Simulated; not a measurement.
In+, 48 electrons, occupied as [Kr] 4d9 5s2 5p1 (not the ground configuration). Method: scalar-relativistic Kohn-Sham, PBEsol, spin-polarised, spherical densities, finite nucleus; open shells are filled with parallel spins first (spin-orbit coupling, left out, can overturn this in heavy ions); Fermi nuclear charge, rms radius 4.6156 fm; computed with a radial shooting solver on a logarithmic mesh with Libxc functionals.

Normalised radial functions P(r) = r R(r), r in bohr:

```
   r/bohr * 4p up (the largest magnitude, 1.2, reaches the edge; | marks zero)
  0.00137                             *
 0.001594                             *
 0.001841                             *
 0.002127                             *
 0.002456                             *
 0.002836                             *
 0.003276                             *
 0.003813                             *
 0.004404                             *
 0.005086                             *
 0.005874                             *
 0.006784                             |*
 0.007834                             |*
 0.009121                             |*
  0.01053                             |*
  0.01216                             | *
  0.01405                             | *
  0.01622                             | *
  0.01874                             |  *
  0.02181                             |   *
  0.02519                             |    *
  0.02909                             |     *
   0.0336                             |      *
   0.0388                             |       *
  0.04517                             |        *
  0.05217                             |        *
  0.06025                             |         *
  0.06958                             |         *
  0.08036                             |        *
  0.09281                             |       *
    0.108                             |    *
   0.1248                             | *
   0.1441                           * |
   0.1664                      *      |
   0.1922                  *          |
    0.222               *             |
   0.2584              *              |
   0.2984                *            |
   0.3447                    *        |
    0.398                          *  |
   0.4597                             |    *
   0.5351                             |             *
    0.618                             |                    *
   0.7138                             |                         *
   0.8243                             |                          *
    0.952                             |                        *
    1.099                             |                    *
     1.28                             |               *
    1.478                             |          *
    1.707                             |      *
    1.971                             |   *
    2.277                             | *
    2.629                             |*
    3.061                             *
    3.535                             *
    4.083                             *
    4.715                             *
    5.445                             *
    6.289                             *
    7.321                             *
    8.455                             *
    9.765                             *
```

4p up: eigenvalue -92.682 eV, 2 radial nodes at r = 0.132, 0.418 bohr, <r> = 0.915 bohr, 90 % of the charge inside 1.35 bohr.

The run behind this took 0.21 s of wall time on one thread (processor not recorded).
